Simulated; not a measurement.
The gradient vanishes at this geometry of [GeCl2]+ (point group C2v).

```xyz
3

Ge     0.0089    -0.0019     0.6942
Cl     1.1985     1.3795    -0.3587
Cl    -1.2073    -1.3775    -0.3355
```
Charge +1, spin multiplicity 2.

**Question.** A frequency calculation with PBE/def2-TZVP, unrestricted follows. What does it show?

**Answer.** Minimum. Vibrational wavenumbers (cm⁻¹): 122, 399, 459. No other multiplicity that converged ends lower. At this point <S²> = 0.75.
